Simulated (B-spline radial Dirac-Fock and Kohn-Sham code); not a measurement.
**Auger decay of the N3 hole in Cf⁵⁺**

System: the Cf⁵⁺ ion, 1s2 2s2 2p6 3s2 3p6 3d10 4s2 4p6 4d10 4f14 5s2 5p6 5d10 5f7 6s2 6p6.

The run's input, task.json:

```json
{"items": [{
  "Z": 98,
  "q": 5,
  "cfg": [[1, 0, 2], [2, 0, 2], [2, 1, 6], [3, 0, 2], [3, 1, 6], [3, 2, 10], [4, 0, 2], [4, 1, 6], [4, 2, 10], [4, 3, 14], [5, 0, 2], [5, 1, 6], [5, 2, 10], [5, 3, 7], [6, 0, 2], [6, 1, 6]],
  "A": 251,
  "rrms": 5.8435,
  "do": ["binding", "quiet", "decay"],
  "holes": ["K", "L1", "L2", "L3", "M1", "M2", "M3", "M4", "M5", "N1", "N2", "N3", "N4", "N5", "N6", "N7"]
}]}
```

Command: `python xray_run.py task.json out`

The computed values come from a radial atomic solver: a relativistic independent-particle model: LDA orbitals of the hole state, radiative multipoles to third order, Auger rates from the Coulomb interaction with a continuum orbital, Dirac-Fock energies. Kinetic energies are configuration averages from the vacuum level; the two-hole energies are estimated from single-hole states.

| transition | kinetic energy (eV) | width (meV) | share (%) |
| --- | --- | --- | --- |
| N3-N4O4 | 61.46 | 208 | 2.7 |
| N3-N4O5 | 74.11 | 306 | 3.9 |
| N3-N5O4 | 120.6 | 1310 | 16.8 |
| N3-N5O5 | 134.4 | 1570 | 20.2 |
| N3-N5P1 | 215.5 | 264 | 3.4 |
| N3-N5P2 | 244.2 | 252 | 3.2 |
| N3-N7O1 | 246.8 | 252 | 3.3 |
| N3-N5P3 | 262.3 | 236 | 3.0 |
| N3-N6O3 | 397.4 | 546 | 7.0 |
| N3-N7O3 | 413.3 | 663 | 8.5 |

Coster-Kronig rates are the weakest part of this model and often come out 1.5 to 2.5 times too large. The listed channels hold 72 % of the non-radiative rate. Summed by principal shells, of 7.76 eV in all: NNO 75.4 %, NNP 14.8 %, NOO 7.5 %, NOP 1.4 %, NNN 0.8 %.
